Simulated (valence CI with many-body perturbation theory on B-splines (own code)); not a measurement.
# No LXXXIX: key properties

Computed by relativistic CI+MBPT: four valence electrons over a frozen Dirac-Fock core [Ne], radial functions for each j: 11 s, 11 p, 9 d, 7 f, 5 g, 2 h, 1 i, with the one-electron correlation potential Σ1 (screened to all orders), the two-electron term Σ2, the three-electron term Σ3, Breit, model QED; selected single and double excitations, second order for the rest (own B-spline code, finite nucleus).

No measured spectrum was set against this ion. As an estimate, large intervals hold to a few tenths of a per cent, small ones and those within an open d or f shell to about a per cent.

Levels are named by their leading jj configuration (3d3/2^4 stands for four electrons in 3d with j = 3/2), which in mixed levels can hold well under half, so a name can repeat and another be missing.

Rates and lifetimes use the calculated energies. Strong lines usually hold to 10 to 20 %, long lifetimes can be off by a factor of two.

(1) What is the ground level?

(2) What are the static dipole polarisabilities of the lowest levels?

(3) How well does LS coupling describe the low levels?

(4) Where does the other parity begin?

(5) What is the ionisation energy?

Answers

(1) (3s^2 3p1/2^2) J=0, composition 67 % 3s2.3p2 3P + 33 % 3s2.3p2 1S.

(2) (3s^2 3p1/2^2) J=0 0.000296 bohr³, of which the core gives 9.76e-06.

(3) Among the lowest 20 levels the leading LS term, summed over configurations, holds 58 % on average. For single configurations the figures are 53 % in LS and 91 % in jj coupling. Terms mix most in the J = 2 level at 22618 × 10³ cm⁻¹, where the leading one holds 26 %.

(4) At (3s 3p1/2^2 3p3/2) J=2, 16640 × 10³ cm⁻¹.

(5) 14953 eV; NIST lists 15000 ± 300 eV (theoretical).

The run behind this took 3.2 min (wall time) on one thread of Intel Xeon Platinum 8488C (Sapphire Rapids). The host was shared with other jobs.
